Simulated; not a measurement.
Input:

Input:
```yaml
crystal:
  periodic: [false, false, false]
  atoms:
    - {symbol: C, position_ang: [-0.15458263, 1.56936794, 0.12679620]}
    - {symbol: C, position_ang: [-0.46010178, 0.11839111, 0.25121699]}
    - {symbol: C, position_ang: [-1.77580462, -0.25558895, -0.43448311]}
    - {symbol: O, position_ang: [0.54588482, -0.69368072, -0.34901345]}
    - {symbol: C, position_ang: [1.78028139, -0.67225970, 0.33715635]}
    - {symbol: H, position_ang: [-0.55078373, 2.28404498, 0.83480451]}
    - {symbol: H, position_ang: [0.33383512, 1.93500851, -0.76691364]}
    - {symbol: H, position_ang: [-0.53883351, -0.14464435, 1.31817736]}
    - {symbol: H, position_ang: [-1.71598341, -0.03155660, -1.50007087]}
    - {symbol: H, position_ang: [-1.96674374, -1.32258087, -0.31011871]}
    - {symbol: H, position_ang: [-2.60520026, 0.30674057, -0.00473890]}
    - {symbol: H, position_ang: [2.22075939, 0.33078383, 0.35743386]}
    - {symbol: H, position_ang: [2.45186170, -1.34634055, -0.19233870]}
    - {symbol: H, position_ang: [1.66525562, -1.02147212, 1.37175422]}
basis:
  gaussian:
    orbitals: def2-TZVP
hamiltonian:
  xc: {name: PBE0}
magnetization: {spin_polarized: true, initial_magnetization: 1}
```

**Question.** Which total energy does the run end on?

**Answer.** -232.79832 Eh (PBE0/def2-TZVP). The basis has 209 functions.

It need not be the lowest isomer of its formula.
